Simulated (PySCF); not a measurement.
[OsCp(CO)2(CS)]+, C8H5O2OsS (charge +1 and singlet state).
SMILES: `[O+]#[C-]->[Os+2]1234(<-[C-]#[O+])(<-[C-]#[S+])<-[cH]5[cH]->1[cH]->2[cH-]->3[cH]->45`

The closed-shell ground state was solved at several levels (PySCF, density fitting, gas phase). Isolated species at its PBE0-D3(BJ)/def2-SVP geometry, gas phase. Atoms past krypton carry effective core potentials; spin–orbit coupling is left out.

```
                          level  basis functions  HOMO (eV)  LUMO (eV)  gap (eV)
            CAM-B3LYP/def2-SVPD              308     -12.97      -5.20      7.77
PBE0/pcSseg-1 (def2-TZVP on Os)              259     -11.87      -6.25      5.62
```

Q: What might KT2/pcSseg-1 (def2-TZVP on Os) (259 basis functions) give for the same quantities?

A: HOMO -10.95 eV, LUMO -7.06 eV, gap 3.89 eV.

Q: Over all these levels, which gives the widest orbital gap and which the narrowest?

A: CAM-B3LYP/def2-SVPD (range-separated hybrid) has the widest, 7.77 eV, and KT2/pcSseg-1 (def2-TZVP on Os) (GGA) the narrowest, 3.89 eV. Functional and basis both differ between the two, so the spread mixes both effects.

Wall times with 17 atoms in the input: PBE0/pcSseg-1 Os:def2-TZVP NMR shielding, 99 s; KT2/pcSseg-1 Os:def2-TZVP NMR shielding, 1.8 min; TDDFT CAM-B3LYP/def2-SVPD, 4.9 min. They ran on one thread of Arm Neoverse V1. This isn't a like-for-like benchmark. The hosts were shared with other jobs, which can slow a run.
